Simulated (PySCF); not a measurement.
Cl₂O₂W, triplet, at a GFN2-xTB geometry (such geometries of metal compounds can be far from the true shape) (an excited spin state: this d⁰ W(VI) molecule has a closed-shell singlet ground state) (core potentials on W).

Input for PySCF:
```python
from pyscf import gto, scf, dft

mol = gto.Mole()
mol.atom = '''
    W     0.374338   -0.074154    0.122705
    O     1.492717   -0.628278   -1.013929
    O     0.748204    0.184364    1.748483
    Cl   -0.979501    1.605419   -0.736271
    Cl   -1.704522   -1.073729   -0.143527
'''
mol.basis = 'def2-svp'
mol.ecp = {'W': 'def2-svp'}
mol.charge = 0
mol.spin = 2
mol.verbose = 4
mol.build()

mf = dft.UKS(mol)
mf.xc = 'wb97m_v'
mf = mf.density_fit(auxbasis='def2-universal-jkfit')
mf.kernel()
mf.analyze()
```

Predict the nuclear repulsion energy from DF-WB97M-V/def2-SVP run with PySCF.

330.0705 Eh

Estimate the <S^2> that DF-WB97M-V/def2-SVP returns for this input.

2.005

What HOMO energy does DF-WB97M-V/def2-SVP give?

-8.97 eV

What number of basis functions does DF-WB97M-V/def2-SVP give?

96

What total energy does DF-WB97M-V/def2-SVP give?

-1137.4206 Eh

Predict the dipole moment from DF-WB97M-V/def2-SVP.

3.23 D

These values belong to the state on which the SCF converged, which isn't shown to be the lowest.

Roughly what does it cost on one core?

very roughly 4 core-minutes.
